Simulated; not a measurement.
Reactions of C$_{2}$H$_{5}$AlGe, SMILES `C#[C][AlH][GeH3]`.

Gas-phase electronic energies from the program, PBE0-D4/def2-TZVP geometries. CCSD(T)/CBS is the MP2 limit (def2-TZVPP, def2-QZVPP) plus CCSD(T) − MP2 in def2-TZVPP, frozen cores. This one scheme is used for every species. DFT in def2-TZVPP. For Ge outer-core shells are correlated without core-valence functions, which leaves a few kJ/mol of doubt a bond. Scalar relativity is left out up to krypton. One conformer a species, not always the lowest.

| reaction | ωB97M-V (kJ/mol) | B2PLYP (kJ/mol) | r2SCAN-D4 (kJ/mol) |
| --- | --- | --- | --- |
| `C#[C][AlH][GeH3]` + `C[SiH2]SS` → `C#CSS[SiH2]C` + `[AlH2][GeH3]` | 101 | 98 | 93 |
| `C#[C][AlH][GeH3]` + `F[SiH3]` → `F[SiH2][AlH][GeH3]` + `C#C` | 75 | 77 | 71 |
| `C#[C][AlH][GeH3]` + CH₃SH → `C[S][AlH][GeH3]` + `C#C` | -53 | -49 | -54 |
| `C#[C][AlH][GeH3]` + `NBF` → `C#[C][AlH][F]` + `N[BH][GeH3]` | -19 | -21 | -16 |
| `C#[C][AlH][GeH3]` + CH₄ → `C#[C][AlH][CH3]` + GeH₄ | 27 | 31 | 34 |
| `C#[C][AlH][GeH3]` + `CN[SiH2][SiH3]` → `[SiH3][SiH2][NH][GeH3]` + `C#[C][AlH][CH3]` | -68 | -67 | -61 |
| `C#[C][AlH][GeH3]` + `[SiH3]S` → `C#CS[SiH3]` + `[AlH2][GeH3]` | 104 | 104 | 101 |
| `C#[C][AlH][GeH3]` + `O[SiH](O)O` → `O[SiH](O)[O][GeH3]` + `C#[C][AlH2]` | -8 | -9 | 0 |
| `C#[C][AlH][GeH3]` + `CC` → `C#[C][AlH][CH2]C` + GeH₄ | 36 | 42 | 42 |
| `C#[C][AlH][GeH3]` + `F[SiH]1CN1` → `F[SiH]1C[N]1[GeH3]` + `C#[C][AlH2]` | 6 | 4 | 14 |

Question: Give the CCSD(T)/CBS values in the same order. (Estimate.)

Answer: The calculation gave: 103, 72, -54, -25, 33, -67, 108, -4, 42, 6 kJ/mol.

Largest T1 diagnostic: 0.013, for `C#[C][AlH][F]`.

Wall times of runs on species here (4 to 13 atoms): PBE0-D4/def2-TZVPP single point (26 runs), 0.25 to 6 s each on 2 to 4 threads, plus one NVIDIA H100 GPU for one of the runs; PBE0-D4/def2-TZVP vibrational analysis (20 runs), 1.7 s to 3.6 min each on 2 to 4 threads. They ran on various AMD EPYC, Arm Neoverse and Intel Xeon processors (where recorded). Some hosts and some GPUs were shared, so the times are rough. The program was a development build.
